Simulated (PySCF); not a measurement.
Caution: the restricted solution is unstable towards spin-unrestricted or complex orbitals, so a lower solution exists.

Cartesian coordinates (Å):
```xyz
4

C      1.7048    -0.1482     0.0054
Si    -0.0632     0.0041    -0.0002
H     -0.7077     1.3336    -0.0026
H     -0.9339    -1.1895    -0.0026
```
Charge 0, spin multiplicity 1.

Give the LUMO, total energy, HOMO, dipole moment and HOMO–LUMO gap at the level B3LYP-D3(BJ)/def2-TZVP in PySCF 2.14.0.


The LUMO comes out as -4.16 eV and the total energy comes out as -328.6187 Ha. The HOMO comes out as -6.74 eV, the dipole moment is 2.95 D and the HOMO–LUMO gap comes out as 2.58 eV.
